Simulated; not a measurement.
Results of a calculation; reference values are marked as such.
All-electron atom: the copernicium ion Cn12+ in [Rn] 5f14 (not the ground configuration).

Code: a radial shooting solver on a logarithmic mesh with Libxc functionals. Model: Dirac Kohn-Sham, PBE, spin-unpolarised, spherical densities, finite nucleus; Fermi nuclear charge, rms radius 6.07 fm (estimated from 0.836 A^(1/3) + 0.57 fm).

Energy parts (hartree):
total: -47319.1437
kinetic: 67540.3738
electron-nucleus: -130326.9137
Hartree: 16163.4561
exchange-correlation: -696.0599

Orbitals (lengths in bohr, moments of r in powers of bohr; <r^-3> diverges for s and p1/2):
orbital	occ.	eigenvalue (hartree)	<r^-3>	<r>
1s1/2	2	-7038.654	-	0.009826
2s1/2	2	-1435.412	-	0.04028
2p1/2	2	-1400.121	-	0.03121
2p3/2	4	-1001.732	74110	0.04461
3s1/2	2	-389.4293	-	0.1068
3p1/2	2	-371.7797	-	0.09861
3p3/2	4	-275.5111	20150	0.1225
3d3/2	4	-247.4474	3651	0.1044
3d5/2	6	-230.9914	2429	0.1108
4s1/2	2	-116.0149	-	0.2292
4p1/2	2	-107.3047	-	0.2245
4p3/2	4	-79.89536	5910	0.2680
4d3/2	4	-66.25562	1048	0.2594
4d5/2	6	-61.82585	671.4	0.2710
4f5/2	6	-43.92364	182.7	0.2502
4f7/2	8	-42.62096	165.4	0.2556
5s1/2	2	-35.09165	-	0.4536
5p1/2	2	-31.18626	-	0.4606
5p3/2	4	-23.33678	1686	0.5457
5d3/2	4	-17.61845	270.5	0.5765
5d5/2	6	-16.50247	169.8	0.6016
5f5/2	6	-9.73892	34.83	0.6884
5f7/2	8	-9.49849	31.06	0.7031
6s1/2	2	-11.79728	-	0.9078
6p1/2	2	-10.33943	-	0.9565
6p3/2	4	-8.48610	396.8	1.129

The highest occupied level is 6p3/2 at -230.92 eV. Summed over all electrons, <r^2> = 26.29 bohr^2, which gives a Langevin (diamagnetic) susceptibility term of -20.8 x 10^-6 cm^3/mol. The density falls to 0.001 e/bohr^3 at r = 2.30 bohr.

Cost: the run behind this took 0.15 s of wall time on one thread (processor not recorded).
